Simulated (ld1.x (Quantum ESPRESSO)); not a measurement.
Pseudopotential generation for antimony (Sb): TM semilocal, PBEsol, scalar-relativistic.

The input file (ld1.x (Quantum ESPRESSO) 7.5):

```
&input
   title='Sb', zed=51., rel=1, dft='PBESOL', iswitch=3,
   config='[Kr] 4d10 5s1 5p4',
   nld=3, rlderiv=2.25, eminld=-5.0, emaxld=5.0, deld=0.02
 /
 &inputp
   pseudotype=1, tm=.true., lloc=0,
   nlcc=.true., new_core_ps=.true., rcore=0.75,
   file_pseudopw='Sb.pp', file_wfcaegen='ae.wfc', file_wfcncgen='nc.wfc'
 /
3
5P  2  1   4.00   0.00  0.90  0.90  0.0
4D  3  2  10.00   0.00  0.90  0.90  0.0
5S  1  0   1.00   0.00  2.05  2.05  0.0
 &test
   configts(1)='4d10 5s1 5p4'
 /
```

Command:

```bash
ld1.x < Sb.in > Sb.out
```

The program printed (shortened: banner, matrices, multipoles, cross overlaps and the repeated all-electron block are left out):

```
[... start of the log left out ...]
       (This warning will only be printed once per wavefunction)

     Message from routine run_pseudo:
     Warning: convergence not achieved
     Computing logarithmic derivative in   2.25228
     Computing the partial wave expansion
       no projector for channel:   0
     R is outside the sphere for l=    1 j= 0.00
     R is outside the sphere for l=    2 j= 0.00

     ---------------------- Testing the pseudopotential ----------------------

     Sb
     scalar relativistic calculation

     atomic number is 51.00   valence charge is 15.00
     dft =PBESOL   lsd =0 sic =0 latt =0  beta=0.20 tr2=1.0E-14
     mesh =1243 r(mesh) =  98.80758 xmin = -7.00 dx = 0.01250

     n l     nl             e AE (Ry)        e PS (Ry)    De AE-PS (Ry)
     3 2     4D   1(10.00)       -2.56129       -0.00000       -2.56129  !
     1 0     5S   1( 1.00)       -1.00500       -0.00000       -1.00500  !
     2 1     5P   1( 4.00)       -0.39863       -0.00000       -0.39863  !

     eps = 1.8E+02  iter =201

     Etot =  -12956.661195 Ry,   -6478.330597 Ha, -176284.356111 eV
     Etotps =   -23.482766 Ry,     -11.741383 Ha,    -319.499305 eV

     Ekin =      -0.000000 Ry,      -0.000000 Ha,      -0.000000 eV
     Encl =       0.000000 Ry,       0.000000 Ha,       0.000000 eV
     Ehrt =       0.000000 Ry,       0.000000 Ha,       0.000000 eV
     Ecxc =     -23.482766 Ry,     -11.741383 Ha,    -319.499305 eV
     (Ecc =     -23.482766 Ry,     -11.741383 Ha,    -319.499305 eV)

     ---------------------- End of pseudopotential test ----------------------
```

The run took about 1.3 s on one core of a shared server CPU.
